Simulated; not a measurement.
The numbers below are computed, except where a source is named.
Species: Lr57+. Configuration: [Kr] 4d10.

Level of theory: non-relativistic Kohn-Sham, PBE, spin-polarised, spherical densities, point nucleus; relativity is left out, which matters for an element this heavy (a radial shooting solver on a logarithmic mesh with Libxc functionals).

Energy parts (hartree):
part                       energy
total                 -31166.9367
kinetic                31164.1233
electron-nucleus      -68338.1401
Hartree                 6403.9684
exchange-correlation    -396.8884

Orbitals (lengths in bohr, moments of r in powers of bohr; r(90%) holds 90 % of the orbital's charge):
\begin{tabular}{lrrrrrr}
orbital & occ. & eigenvalue (hartree) & <1/r> & <r^2> & <r> & r(90%) \\ \hline
1s & 2 & -4777.429 & 102.4 & 0.0002874 & 0.01467 & 0.0261 \\
2s & 2 & -938.1424 & 24.41 & 0.004374 & 0.06113 & 0.0935 \\
2p & 6 & -914.2836 & 24.46 & 0.003202 & 0.05148 & 0.0829 \\
3s & 2 & -323.3818 & 9.843 & 0.02528 & 0.1491 & 0.216 \\
3p & 6 & -311.8699 & 9.805 & 0.02289 & 0.1409 & 0.209 \\
3d & 10 & -290.5699 & 9.736 & 0.01711 & 0.1216 & 0.186 \\
4s & 2 & -151.7110 & 4.937 & 0.09590 & 0.2924 & 0.412 \\
4p & 6 & -146.2640 & 4.888 & 0.09343 & 0.2876 & 0.409 \\
4d & 10 & -136.4292 & 4.793 & 0.08621 & 0.2748 & 0.399 \\
\end{tabular}

The highest occupied level is 4d at -3712.4 eV. For comparison, the ionisation energy in NIST's Atomic Spectra Database is 3741 eV (theoretical). In exact Kohn-Sham theory the highest level is minus the ionisation energy, but local and semilocal functionals leave it too shallow, through self-interaction and a potential that decays too fast; potentials with the right tail come closer. Virial ratio -V/T = 2.00009. The electron density at the nucleus is 7.916e+05 e/bohr^3. The density falls to 0.001 e/bohr^3 at r = 0.80 bohr. Summed over all electrons, <r^2> = 2.002 bohr^2, which gives a Langevin (diamagnetic) susceptibility term of -1.59 x 10^-6 cm^3/mol.

The calculation behind this took 0.13 s of wall time on one thread (processor not recorded).
